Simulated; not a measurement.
Spin polarisation of the 5f3 shell in neutral uranium. Start: [Rn] 5f(up 1.5, down 1.5) 6d(up 0.5, down 0.5) 7s2; electrons of 5f are moved from spin down to spin up, other shells keep equal spins. All-electron calculation, scalar-relativistic Kohn-Sham, SCAN, spin-polarised, spherical densities, finite nucleus; meta-GGA in the generalised Kohn-Sham scheme; Fermi nuclear charge, rms radius of each element as measured or else 0.836 A^(1/3) + 0.57 fm. Program: a radial shooting solver on a logarithmic mesh with Libxc functionals.

[
 {"moment (Bohr magnetons)": "0", "E - E(0) (eV)": "0.000", "e(5f up) (eV)": "-3.122", "e(5f down) (eV)": "-3.122", "6d down minus up (eV)": "0.000"},
 {"moment (Bohr magnetons)": "0.75", "E - E(0) (eV)": "-0.090", "e(5f up) (eV)": "-3.352", "e(5f down) (eV)": "-2.869", "6d down minus up (eV)": "0.174"},
 {"moment (Bohr magnetons)": "1.5", "E - E(0) (eV)": "-0.367", "e(5f up) (eV)": "-3.576", "e(5f down) (eV)": "-2.575", "6d down minus up (eV)": "0.369"},
 {"moment (Bohr magnetons)": "2.25", "E - E(0) (eV)": "-0.844", "e(5f up) (eV)": "-3.782", "e(5f down) (eV)": "-2.239", "6d down minus up (eV)": "0.593"}
]

At moment 2.25 the spin-polarisation energy is -0.844 eV and the 5f exchange splitting 1.543 eV, that is 0.686 eV per Bohr magneton; E = -I m^2/4 would give I = 0.667 eV.

Timing: 4 timed runs behind this took 0.36 to 0.53 s of wall time each, on one thread (processor not recorded).
